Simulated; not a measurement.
Problem. Valence configurations of Lr I (all share [Rn]). All-electron calculation, Dirac Kohn-Sham, LDA (Slater exchange, Perdew-Wang correlation), spin-unpolarised, spherical densities, finite nucleus; open shells fill j = l - 1/2 first; Fermi nuclear charge, rms radius 5.95 fm (estimated from 0.836 A^(1/3) + 0.57 fm). Program: a radial shooting solver on a logarithmic mesh with Libxc functionals. Order these by energy: 5f14 6d0.5 7s1.5 7p1; 5f13.5 6d0.5 7s2 7p1; 5f14 6d1 7s1 7p1; 5f14 6d2 7p1; 5f14 6d1 7s2; 5f13 6d4; 5f14 6d3; 5f14 7s1 7p2; 5f13 6d1 7s2 7p1; 5f14 7s2 7p1.

Solution. From the lowest, in eV above it: 5f14 6d1 7s2 0.000; 5f14 7s2 7p1 0.289; 5f14 6d0.5 7s1.5 7p1 1.872; 5f14 6d1 7s1 7p1 3.508; 5f14 7s1 7p2 4.150; 5f13.5 6d0.5 7s2 7p1 5.321; 5f14 6d2 7p1 6.902; 5f14 6d3 7.127; 5f13 6d1 7s2 7p1 11.262; 5f13 6d4 16.436. NIST lists [Rn] 5f14 7s2 7p1 as the ground configuration; this level of theory puts 5f14 6d1 7s2 lower, by 0.289 eV. The energies are those of spherical spin-averaged densities, not of single terms.

Timing: 10 timed runs behind this took 0.21 to 0.28 s of wall time each (median 0.24 s), on one thread (processor not recorded).
